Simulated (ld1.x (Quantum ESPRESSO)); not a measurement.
## Pseudopotential generation for Hg (Z = 80): PAW, revPBE, scalar-relativistic.

- Element: Hg
- Generator: ld1.x (Quantum ESPRESSO) 7.5
- Type: PAW
- Functional: revPBE
- Relativity: scalar-relativistic
- Frozen core: [Kr] 4d10 4f14 5s2
- Valence charge: 18
- Reference configuration: 5p6 5d10 6s1.5 6p0.5
- Partial waves: 6s (bound): rcut 2.35, rcutus 2.50 bohr; 6s channel at 0.75 Ry: rcut 2.35, rcutus 2.50 bohr; 5p (bound): rcut 1.45, rcutus 1.90 bohr; 6p (bound): rcut 1.45, rcutus 1.90 bohr; 5d (bound): rcut 1.10, rcutus 1.45 bohr; 5d channel at -0.5 Ry: rcut 1.10, rcutus 1.45 bohr; 5f channel at 0.2 Ry: rcut 1.45, rcutus 1.95 bohr; 5f channel at 2.85 Ry: rcut 1.45, rcutus 1.95 bohr
- Local potential: all-electron potential smoothed inside 1.25 bohr (lloc = -2)
- Core correction: Bessel-smoothed model core, default radius (core density twice the valence density)
- Augmentation charge: PSQ, radius 0.95 bohr

All-electron outer shells of the reference configuration (revPBE, scalar-relativistic, ld1.x):

```tsv
shell	level (eV)	outermost node (bohr)	outermost maximum (bohr)
5s	-119.32	0.47	0.82
4f	-97.01	–	0.37
5p	-67.68	0.51	0.93
5d	-10.99	0.55	1.17
6s	-7.59	1.08	2.18
6p	-1.55	1.27	3.22
```

Problem. Does the generator finish with these settings?

Solution. No. ld1.x (Quantum ESPRESSO) 7.5 stopped with "compute_chi: n is too large": near the origin the numerical χ = (ε − T − V_loc)φ did not join its small-r series within 0.05 bohr.

The calculation behind this lasted 0.16 s of wall time on one thread (processor not recorded).
